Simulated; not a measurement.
`C[SiH](O)[SiH2]O` + H–F → `O[SiH2][SiH](O)F` + CH₄  (ligand exchange at the Si–C bond)

Gas-phase electronic energies from the program, PBE0-D4/def2-TZVP geometries. CBS: MP2 limit from def2 TZ/QZ plus the TZ coupled-cluster correction, frozen cores. This one scheme is used for every species. DFT in def2-TZVPP. Each species was taken in one conformer, which may not be the lowest.

`C[SiH](O)[SiH2]O`:

Z-matrix (Å, degrees):
```
C
Si 1 1.861
H 1 1.093 2 110.6
H 1 1.093 2 110.2 3 -119.3
H 1 1.092 2 111.2 3 120.6
O 2 1.656 1 108.8 3 177.2
Si 2 2.354 1 114.6 3 -66.5
H 2 1.494 1 108.7 3 56.6
H 6 0.961 2 114.6 1 145.5
O 7 1.667 2 100.3 1 -139.8
H 7 1.493 2 115.3 1 101.1
H 7 1.495 2 113.9 1 -22.1
H 10 0.958 7 118.3 2 178.8
```

H–F:

Cartesian coordinates in Å:
```
F 0.290 -0.347 -0.085
H -0.290 0.347 0.085
```

`O[SiH2][SiH](O)F`:

Cartesian coordinates in Å:
```
O -0.405 0.691 1.583
Si -1.005 -0.358 0.440
Si 0.742 -0.276 -1.132
O 1.578 1.087 -0.789
F 1.664 -1.573 -0.951
H -0.909 0.836 2.385
H -2.304 0.130 -0.108
H -1.250 -1.709 1.020
H 0.382 -0.228 -2.566
H 1.506 1.399 0.118
```

CH₄:

```xyz
5

C     0.000    0.000    0.000
H    -0.210   -0.085    1.066
H     0.655   -0.815   -0.307
H     0.489    0.953   -0.199
H    -0.933   -0.053   -0.560
```

| level | ΔE (kcal/mol) |
| --- | --- |
| r2SCAN-D4 | -37.3 |
| PBE0-D4 | -34.3 |
| ωB97X-V | -37.0 |
| ωB97M-V | -36.7 |
| MP2/def2-TZVPP | -35.9 |
| CCSD/def2-TZVPP | -36.7 |
| MP2/def2-QZVPP | -36.0 |
| SCS-MP2/def2-QZVPP | -37.4 |

**Question.** What does CCSD(T)/CBS give? (Estimate.)

**Answer.** Computed: -35.9 kcal/mol. The listed levels differ from it by -1.4, 1.6, -1.1, -0.8, 0.0, -0.8, -0.1, -1.5 kcal/mol.

Largest T1 diagnostic among the species: 0.012.

In def2-TZVPP, CCSD(T) changes the Hartree–Fock value by +5.7 kcal/mol (the triples alone add +0.7 kcal/mol) and MP2 changes it by +5.9 kcal/mol. The D4 term adds +1.6 kcal/mol with B3LYP and +0.9 kcal/mol with PBE0; it sums over pairs of atoms, weighted by their polarisabilities, and B3LYP, whose exchange is more repulsive, gets the larger term.

B3LYP here is the variant with VWN-RPA as its local correlation; programs differ in this.

CCSD(T)/CBS has its own doubt, a few kJ/mol and more with outer-core shells, so smaller differences from it don't rank the levels.

Wall-clock times of runs on species here (2 to 13 atoms): B97M-V/def2-TZVPP single point (3 runs), 0.45 to 4.2 s each on 2 to 4 threads; r2SCAN-D4/def2-TZVPP single point (4 runs), 0.5 to 5.5 s each on 2 to 4 threads; wB97X-V/def2-TZVPP single point (4 runs), 0.4 to 9.5 s each on 2 to 4 threads; CCSD(T)/def2-QZVPP single point (2 runs), 0.75 to 4.8 s each on 2 threads; PBE0-D4/def2-TZVP relaxation (4 runs), 0.76 to 71 s each on 2 to 4 threads; CCSD(T)/def2-TZVPP single point (4 runs), 0.25 s to 4.4 min each on 2 to 4 threads. The processor was Arm Neoverse V2 (where recorded). Some hosts were shared with other jobs. The program was a development build.
